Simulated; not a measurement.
No69+, 33 electrons, occupied as [Ar] 3d10 4s2 4p3.

Method: scalar-relativistic Kohn-Sham, PBE, spin-polarised, spherical densities, point nucleus; open shells are filled with parallel spins first (spin-orbit coupling, left out, can overturn this in heavy ions); computed with a radial shooting solver on a logarithmic mesh with Libxc functionals.

Energy parts (eV):
| part | energy |
|---|---|
| total | -877356.19 |
| kinetic | 1118892.75 |
| electron-nucleus | -2117482.52 |
| Hartree | 131789.09 |
| exchange-correlation | -10555.51 |

Orbitals (lengths in bohr, moments of r in powers of bohr; r(90%) holds 90 % of the orbital's charge):
| orbital | occ. | eigenvalue (eV) | r(90%) | <r^4> |
|---|---|---|---|---|
| 1s up | 1 | -155054.8 | 0.0217 | 1.093e-07 |
| 1s down | 1 | -155049.4 | 0.0217 | 1.093e-07 |
| 2s up | 1 | -33840.05 | 0.0762 | 0.00001406 |
| 2s down | 1 | -33837.02 | 0.0762 | 0.00001406 |
| 2p up | 3 | -27781.06 | 0.0768 | 0.00001455 |
| 2p down | 3 | -27776.69 | 0.0768 | 0.00001455 |
| 3s up | 1 | -11949.96 | 0.182 | 0.0004650 |
| 3s down | 1 | -11945.32 | 0.182 | 0.0004643 |
| 3p up | 3 | -10284.62 | 0.194 | 0.0005932 |
| 3p down | 3 | -10279.39 | 0.194 | 0.0005915 |
| 3d up | 5 | -9138.220 | 0.182 | 0.0004475 |
| 3d down | 5 | -9133.403 | 0.182 | 0.0004460 |
| 4s up | 1 | -5847.469 | 0.348 | 0.006410 |
| 4s down | 1 | -5824.658 | 0.348 | 0.006410 |
| 4p up | 3 | -5227.199 | 0.372 | 0.008316 |
| 4p down | 0 | -5204.004 | 0.372 | 0.008339 |

The highest occupied level is 4p up at -5227.2 eV. Spin moment in Bohr magnetons: 3. Summed over all electrons, <r^2> = 0.7044 bohr^2, which gives a Langevin (diamagnetic) susceptibility term of -0.558 x 10^-6 cm^3/mol. The density falls to 0.001 e/bohr^3 at r = 0.68 bohr. For comparison, the ionisation energy in NIST's Atomic Spectra Database is 5110 eV (theoretical). In exact Kohn-Sham theory the highest level is minus the ionisation energy, but local and semilocal functionals leave it too shallow, through self-interaction and a potential that decays too fast; potentials with the right tail come closer.

The calculation behind this needed 0.14 s on one thread (processor not recorded).
